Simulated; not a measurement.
`F[SiH](F)[Si](F)(F)F`. The species carries charge 0 and has multiplicity 1.

Z-matrix (Å, degrees):
```
Si
F 1 1.586
Si 1 2.346 2 108.1
F 1 1.586 2 108.2 3 -116.8
H 1 1.477 2 108.7 3 125.4
F 3 1.578 1 110.7 2 61.6
F 3 1.578 1 110.7 2 -179.3
F 3 1.576 1 112.0 2 -58.8
```

(1) What are the harmonic wavenumbers in cm⁻¹ at PBE0-D4/def2-TZVP (finite differences of forces, unscaled)? (An estimate is asked.)

(2) Is this a minimum?

(3) Give the ideal-gas thermochemistry at 298.15 K and 1 bar (rigid rotor, harmonic oscillator; point group Cs, symmetry number 1).

(4) And at 400, 500, 600, 800 and 1000 K?

(5) Rotational constants (cm⁻¹)?

Answers

(1) The program gave: 25, 93, 111, 202, 202, 294, 317, 325, 360, 504, 802, 815, 848, 917, 960, 976, 980, 2267.

(2) Yes, all 18 modes are real.

(3) Zero-point energy 65.8 kJ/mol; H(298) − E = 90.5 kJ/mol; entropy 393.9 J/(mol·K), of which translation 171.5, rotation 121.4, vibration 100.9; G(298) − E = -26.9 kJ/mol. Modes under 100 cm⁻¹ are hindered rotations or soft bends, so the harmonic entropy is rough.

(4) 
```tsv
T (K)	H − E (kJ/mol)	S (J/mol/K)	G − E (kJ/mol)
400	103.6	431.6	-69.0
500	117.8	463.2	-113.8
600	132.9	490.7	-161.5
800	164.9	536.6	-264.4
1000	198.3	573.9	-375.6
```

(5) 0.08598, 0.03891, 0.0347.

Wall times of runs on this molecule (8 atoms): PBE0-D4/def2-TZVP relaxation, 9.5 s; PBE0-D4/def2-TZVP vibrational analysis, 55 s. They ran on 4 threads of AMD EPYC 9R45. The hosts were shared, so the times are rough. The program was a development build.
